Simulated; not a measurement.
A set of 12 reactions (ligand exchange), with CCSD(T)/CBS values in kJ/mol:

```csv
reaction,ΔE
`FBN([SiH3])[SiH3]` + `C=C(N)[SiH3]` → `C=C([SiH3])NBF` + `[SiH3]N[SiH3]`,-11.3
`[OH][Al]([OH])[SiH3]` + CH₃OH → `C[O][Al]([OH])[OH]` + SiH₄,-122.7
`B[SiH](B)CF` + `C[SiH](S)Cl` → `BS[SiH](C)Cl` + `B[SiH2]CF`,-108.6
`B[SiH2][CH]1[NH][AlH]1` + `N[SiH]([SiH3])S` → `BN[SiH]([SiH3])S` + `[SiH3][CH]1[NH][AlH]1`,-171.5
`N[Si](O)(Cl)Br` + NH₃ → `N[Si](N)(O)Cl` + HBr,21.8
`BC1C=CN1` + `OC[AsH2]` → `B[AsH]CO` + `C1=CNC1`,1.6
`O[SiH2][SiH](F)Cl` + `[NH2][ZnH]` → `O[SiH2][NH][ZnH]` + `F[SiH2]Cl`,-106.0
`BBN` + CH₃OH → `BOC` + `BN`,-175.9
`BCC(N)F` + `N=CCl` → `B/N=C\Cl` + `CC(N)F`,-117.0
`N[SiH2]C(N)[SiH3]` + `[SiH3]S` → `N[SiH2]S[SiH3]` + `NC[SiH3]`,-74.9
`NB[SiH2]N` + `N=CO` → `N=COBN` + `N[SiH3]`,-128.7
`C[BH][GeH2][F]` + `FCS` → `CBSCF` + `[F][GeH3]`,-103.8
```

Gas-phase electronic energies from the program, PBE0-D4/def2-TZVP geometries. CCSD(T)/CBS is the MP2 limit (def2-TZVPP, def2-QZVPP) plus CCSD(T) − MP2 in def2-TZVPP, frozen cores. This one scheme is used for every species. Functionals use def2-TZVPP. For As, Br, Ge outer-core shells are correlated without core-valence functions, which leaves a few kJ/mol of doubt a bond. Scalar relativity is left out up to krypton. One conformer a species, not always the lowest.

Task: Give the mean, mean absolute and largest difference (level minus CCSD(T)/CBS, kJ/mol) for: PBE-D4, r2SCAN-D4, PBE0-D4, ωB97M-V, B2PLYP, PBE, PBE0, MP2/def2-TZVPP, CCSD/def2-TZVPP, CCSD(T)/def2-TZVPP, HF/def2-QZVPP, MP2/def2-QZVPP, HF/CBS(def2), MP2/CBS(def2). (An estimate is asked.)

Result: Computed: 
```csv
level,mean,mean absolute,largest
PBE-D4,7.7,11.1,29.0
r2SCAN-D4,1.0,4.6,16.7
PBE0-D4,4.8,7.1,16.8
ωB97M-V,-1.1,3.2,10.5
B2PLYP,-3.1,4.2,-11.4
PBE,7.6,11.0,28.8
PBE0,4.6,7.4,16.3
MP2/def2-TZVPP,-4.5,6.3,-10.9
CCSD/def2-TZVPP,-1.7,3.2,-6.9
CCSD(T)/def2-TZVPP,-1.3,2.1,-5.1
HF/def2-QZVPP,-8.3,10.2,-28.7
MP2/def2-QZVPP,-3.8,6.2,10.4
HF/CBS(def2),-8.3,10.2,-28.6
MP2/CBS(def2),-3.2,5.8,9.8
```

The largest T1 diagnostic in the set is 0.016, for `[NH2][ZnH]` (customary mark 0.02).

CCSD(T)/CBS is a level of theory with its own doubt, and the functionals carry their triple-zeta basis error, so these figures describe this set and don't rank the functionals.

Wall-clock times of runs on species here (2 to 15 atoms): PBE-D4/def2-TZVPP single point (47 runs), 0.55 to 6.5 s each on 2 to 4 threads, plus one NVIDIA H100 GPU for one of the runs; B97M-V/def2-TZVPP single point (36 runs), 1.2 to 15 s each on 2 to 4 threads; MP2/def2-QZVPP single point (35 runs), 3.8 to 36 s each on 2 to 4 threads, plus one NVIDIA H100 GPU for 2 of the runs; PBE0-D4/def2-TZVP vibrational analysis (36 runs), 3.5 s to 3 min each on 2 to 4 threads, plus one NVIDIA H100 GPU for one of the runs. They ran on various AMD EPYC, Arm Neoverse and Intel Xeon processors (where recorded). Some hosts and some GPUs were shared, and the program was a development build.
